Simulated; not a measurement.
The uranium ion U85+, configuration [He] 2s2 2p3 (the NIST ground configuration).

All-electron calculation, non-relativistic Kohn-Sham, PBE, spin-polarised, spherical densities, point nucleus; open shells are filled with parallel spins first (spin-orbit coupling, left out, can overturn this in heavy ions); relativity is left out, which matters for an element this heavy. Program: a radial shooting solver on a logarithmic mesh with Libxc functionals.

Energy parts (hartree):
total: -13357.4947
kinetic: 13357.2665
electron-nucleus: -27106.2449
Hartree: 506.3134
exchange-correlation: -114.8297

Orbitals (lengths in bohr, moments of r in powers of bohr):
| orbital | occ. | eigenvalue (hartree) | <r^4> | <r> | <1/r> |
|---|---|---|---|---|---|
| 1s up | 1 | -4053.914 | 3.248e-07 | 0.01641 | 91.54 |
| 1s down | 1 | -4051.528 | 3.240e-07 | 0.01640 | 91.58 |
| 2s up | 1 | -963.5179 | 0.00004494 | 0.06693 | 22.34 |
| 2s down | 1 | -959.6446 | 0.00004531 | 0.06706 | 22.28 |
| 2p up | 3 | -951.9031 | 0.00002717 | 0.05621 | 22.30 |
| 2p down | 0 | -947.0653 | 0.00002746 | 0.05634 | 22.26 |
| 3s up | 0 | -418.5008 | 0.001011 | 0.1529 | 9.762 |
| 3s down | 0 | -417.4400 | 0.001019 | 0.1532 | 9.743 |
| 3p up | 0 | -414.4337 | 0.0008211 | 0.1428 | 9.729 |
| 3p down | 0 | -413.2149 | 0.0008288 | 0.1431 | 9.713 |

The highest occupied level is 2p up at -25903 eV. For comparison, the ionisation energy in NIST's Atomic Spectra Database is 26590 eV (theoretical). In exact Kohn-Sham theory the highest level is minus the ionisation energy; the functional's error, spin-orbit coupling or QED terms that a run lacks, the filling of open shells and the uncertainty of a tabulated value can all part the two. Spin moment in Bohr magnetons: 3. Virial ratio -V/T = 2.00002. Summed over all electrons, <r^2> = 0.02260 bohr^2, which gives a Langevin (diamagnetic) susceptibility term of -0.0179 x 10^-6 cm^3/mol. The electron density at the nucleus is 5.493e+05 e/bohr^3.

Time and hardware: the run behind this took 0.07 s of wall time on one thread (processor not recorded).
